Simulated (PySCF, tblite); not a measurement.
## MgCl2 and formaldehyde

A gas-phase complex of MgCl2 and formaldehyde; neutral, singlet. The structure comes from a short search (6 tight-binding starts) and was relaxed by PBE0-D3(BJ)/def2-SVPD; another way of binding may lie lower. Frequencies by PBE0-D3(BJ)/def2-SVPD show no clear imaginary mode.

Parts: 1 = MgCl2 ([Cl][Mg][Cl]), atoms 1–3; 2 = formaldehyde (C=O), atoms 4–7.

```xyz
7

Cl   -1.226   -1.965   -0.361
Mg   -0.459    0.088    0.019
Cl    1.285    1.484    0.336
C    -1.798    2.683    0.458
O    -1.968    1.503    0.222
H    -0.774    3.088    0.583
H    -2.673    3.355    0.547
```
Atom numbers follow the order of the file, from 1.

| contact | kind (by geometry) | distance (Å) | angle (°) |
| --- | --- | --- | --- |
| Mg2···O5 | ion contact | 2.079 | - |

Deforming the relaxed parts to their shape here costs 4.5 kcal/mol, which the interaction energies leave out.

Interaction energies are complex less parts, with the parts frozen as they stand in it; counterpoise-corrected, in kcal/mol (PySCF).

Task: How strongly do the parts interact, level by level?

Result: 
| level | interaction | superposition error removed |
| --- | --- | --- |
| wB97M-D3(BJ)/def2-TZVPD | -26.48 | -0.35 |
| PBE0-D3(BJ)/def2-TZVPD | -26.77 | -0.40 |

Task: What holds them together? Decompose the wB97M-D3(BJ)/def2-TZVPD energy: frozen parts, their antisymmetrised product, then relaxation.

Result: electrostatic -37.2, Pauli repulsion +29.0, orbital relaxation -16.8, dispersion correction -1.8 kcal/mol, which sum to the value before the counterpoise correction; the Pauli term holds the exchange-correlation of the frozen density too. Of the attraction, 67 % is electrostatic, 30 % is orbital relaxation, 3 % is dispersion correction.

The parts were also relaxed and run alone, at the levels used for the complex: shieldings by PBE0/pcSseg-2.

Task: What does binding change?

Result: 
```csv
property,alone,in the complex,change
shielding of Mg2 (ppm),505.0,515.2,+10.2
shielding of O5 (ppm),-448.9,-295.7,+153.2
```

Task: What are the binding energy from relaxed parts (wB97M-D3(BJ)/def2-TZVPD), and ΔH and ΔG of association at 298.15 K and 1 atm?

Result: -21.95 kcal/mol, -20.12 with zero-point energy; ΔH -20.5 and ΔG -11.7 kcal/mol, from harmonic vibrations by PBE0-D3(BJ)/def2-SVPD with low modes damped.

Run times: 5 timed runs behind this (inputs of 7 atoms) took 8.2 s to 4.1 min of wall time each (median 21 s), on one thread of Arm Neoverse V2. For example: PBE0/pcSseg-2 NMR shielding in PySCF, 21 s. The hosts were shared, so the times are rough.
